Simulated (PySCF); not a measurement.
Job file and geometry (Å, from GFN2-xTB) of an NMR shielding run on `InChI=1S/C5H14BNSi/c1-5-7(2)8(3,4)6/h5H,1,6H2,2-4H3`, GIAO PBE0/pcSseg-1 NMR shielding, non-relativistic, gas phase (PySCF); density fitting, a coarse starting grid and PySCF grid level 2 are the driver's defaults:

```
$ OMP_NUM_THREADS=1 python probes_run.py task.json out

{"job": {"kind": "nmr", "xc": "PBE0", "basis": "pcSseg-1"}, "charge": 0, "multiplicity": 1}
B     -1.225526    -0.631466    -2.128240
Si    -0.973953     0.043949    -0.297112
C     -1.878325    -0.936616     1.082326
C     -1.437535     1.884476    -0.010185
N      0.757998    -0.124782    -0.032311
C      1.613971    -0.581076    -1.100097
C      1.363263     0.162533     1.169229
C      2.653862     0.060483     1.471822
H     -1.369341    -1.770477    -2.350254
H     -1.269238     0.087630    -3.049279
H     -1.545659    -1.970318     1.120185
H     -2.952176    -0.944316     0.918641
H     -1.705302    -0.503943     2.063236
H     -2.511525     2.032108    -0.078905
H     -0.971760     2.534902    -0.745461
H     -1.125462     2.230434     0.971056
H      2.373664     0.168853    -1.340174
H      1.005504    -0.760715    -1.988557
H      2.120994    -1.511661    -0.827426
H      0.662915     0.505434     1.917024
H      3.403010    -0.273079     0.777171
H      3.000209     0.317032     2.456462
```

Problem. Write the output of this run.

Solution. 
```
coarse grid: 17888 points
cycle   1  E = -567.3826635890  dE =  6.169e-01  |g| = 5.517e-01  |ddm| = 4.097e+00
cycle   2  E = -567.3678725146  dE =  1.479e-02  |g| = 6.035e-01  |ddm| = 1.035e+00
cycle   3  E = -567.4625304832  dE = -9.466e-02  |g| = 5.255e-02  |ddm| = 5.603e-01
cycle   4  E = -567.4629096712  dE = -3.792e-04  |g| = 4.009e-02  |ddm| = 8.711e-02
cycle   5  E = -567.4632994926  dE = -3.898e-04  |g| = 9.260e-03  |ddm| = 4.189e-02
cycle   6  E = -567.4633199688  dE = -2.048e-05  |g| = 2.023e-03  |ddm| = 9.608e-03
cycle   7  E = -567.4633207208  dE = -7.520e-07  |g| = 6.157e-04  |ddm| = 1.585e-03
final grid: 165376 points
cycle   8  E = -567.5082998857  dE = -5.812e-05  |g| = 9.345e-03  |ddm| = 3.872e-02
cycle   9  E = -567.5082959510  dE =  3.935e-06  |g| = 1.026e-02  |ddm| = 1.765e-02
cycle  10  E = -567.5083224190  dE = -2.647e-05  |g| = 1.289e-03  |ddm| = 9.503e-03
cycle  11  E = -567.5083227847  dE = -3.657e-07  |g| = 4.433e-04  |ddm| = 1.454e-03
cycle  12  E = -567.5083228286  dE = -4.397e-08  |g| = 8.858e-05  |ddm| = 4.255e-04
cycle  13  E = -567.5083228310  dE = -2.418e-09  |g| = 1.875e-05  |ddm| = 1.261e-04
cycle  14  E = -567.5083228311  dE = -9.936e-11  |g| = 4.538e-06  |ddm| = 2.659e-05
converged SCF energy = -567.5083228311

GIAO shielding tensors (ppm)
atom      isotropic    diamagn.    paramagn.     s11        s22        s33       span
  0 B      -11.750     200.748    -212.498   -131.461    -53.445    149.656    281.117
  1 Si     358.230     883.011    -524.781    322.851    369.988    381.850     58.999
  2 C      184.835     255.198     -70.363    175.577    182.623    196.305     20.729
  3 C      184.575     255.371     -70.796    176.126    182.574    195.025     18.899
  4 N      189.285     334.272    -144.988    133.632    212.903    221.320     87.688
  5 C      144.194     247.380    -103.186    128.028    131.023    173.531     45.503
  6 C       41.746     253.886    -212.140    -71.064     56.563    139.739    210.803
  7 C      102.575     255.590    -153.015     16.996    112.089    178.640    161.644
  8 H       21.205      31.413     -10.207      7.595     27.007     29.013     21.419
  9 H       21.271      31.354     -10.082      7.890     27.097     28.828     20.938
 10 H       31.382      32.380      -0.998     26.937     28.641     38.568     11.630
 11 H       31.835      30.742       1.093     27.657     29.010     38.838     11.180
 12 H       31.220      33.004      -1.784     27.321     29.968     36.372      9.052
 13 H       31.870      30.825       1.045     27.467     29.359     38.784     11.317
 14 H       31.334      32.269      -0.935     26.944     28.414     38.645     11.701
 15 H       31.249      33.180      -1.931     27.186     30.184     36.376      9.190
 16 H       28.807      31.159      -2.352     25.268     25.999     35.154      9.886
 17 H       31.433      32.847      -1.414     26.438     31.744     36.116      9.678
 18 H       28.761      31.129      -2.368     25.193     25.977     35.113      9.920
 19 H       25.424      34.697      -9.273     22.068     23.726     30.479      8.411
 20 H       28.105      32.511      -4.406     25.097     25.593     33.625      8.528
 21 H       27.677      29.671      -1.994     25.586     25.774     31.672      6.086
```

Size and cost of the density-fitted run: 213 basis functions, 83 s wall time on 1 thread of an Arm Neoverse N1, shared host; peak memory 0.96 GiB.
